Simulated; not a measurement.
Species: Sr4+. Configuration: [Ar] 3d10 4s1.75 4p4 4f0.25 (fractional occupations, a model configuration).

Calculated with a radial shooting solver on a logarithmic mesh with Libxc functionals: Dirac Kohn-Sham, revPBE, spin-unpolarised, spherical densities, finite nucleus; open shells are shared between the two j in proportion to 2j + 1; Fermi nuclear charge, rms radius 4.224 fm.

Energy parts (hartree):
part                       energy
total                 -3175.02604
kinetic                3270.68184
electron-nucleus      -7600.44153
Hartree                1258.48690
exchange-correlation   -103.75325

Orbitals (lengths in bohr, moments of r in powers of bohr; r(max) is where P^2 peaks; r(90%) holds 90 % of the orbital's charge):
| orbital | occ. | eigenvalue (hartree) | r(90%) | r(max) | <r> | <r^2> |
|---|---|---|---|---|---|---|
| 1s1/2 | 2 | -587.3807 | 0.0701 | 0.02553 | 0.03916 | 0.002066 |
| 2s1/2 | 2 | -81.14232 | 0.266 | 0.1452 | 0.1722 | 0.03500 |
| 2p1/2 | 2 | -74.00711 | 0.241 | 0.1137 | 0.1475 | 0.02669 |
| 2p3/2 | 4 | -71.49269 | 0.247 | 0.1171 | 0.1516 | 0.02809 |
| 3s1/2 | 2 | -14.11028 | 0.729 | 0.4358 | 0.4913 | 0.2771 |
| 3p1/2 | 2 | -11.51802 | 0.745 | 0.4247 | 0.4905 | 0.2810 |
| 3p3/2 | 4 | -11.13164 | 0.760 | 0.4336 | 0.5009 | 0.2928 |
| 3d3/2 | 4 | -6.58496 | 0.800 | 0.3747 | 0.4939 | 0.2969 |
| 3d5/2 | 6 | -6.51729 | 0.805 | 0.3774 | 0.4975 | 0.3011 |
| 4s1/2 | 1.75 | -3.15421 | 1.87 | 1.166 | 1.293 | 1.885 |
| 4p1/2 | 1.33333 | -2.46756 | 2.08 | 1.259 | 1.417 | 2.279 |
| 4p3/2 | 2.66667 | -2.41542 | 2.11 | 1.281 | 1.441 | 2.357 |
| 4f5/2 | 0.107143 | -0.67630 | 4.85 | 2.782 | 3.198 | 11.74 |
| 4f7/2 | 0.142857 | -0.67622 | 4.85 | 2.783 | 3.198 | 11.75 |

The highest occupied level is 4f7/2 at -18.401 eV. The density falls to 0.001 e/bohr^3 at r = 3.22 bohr. Summed over all electrons, <r^2> = 21.08 bohr^2, which gives a Langevin (diamagnetic) susceptibility term of -16.7 x 10^-6 cm^3/mol.

Run on one thread of a shared host, so times are rough (AMD EPYC 7R43 64-Core Processor): 0.11 s of CPU time, 0.11 s wall, 14 iterations on 2189 mesh points.
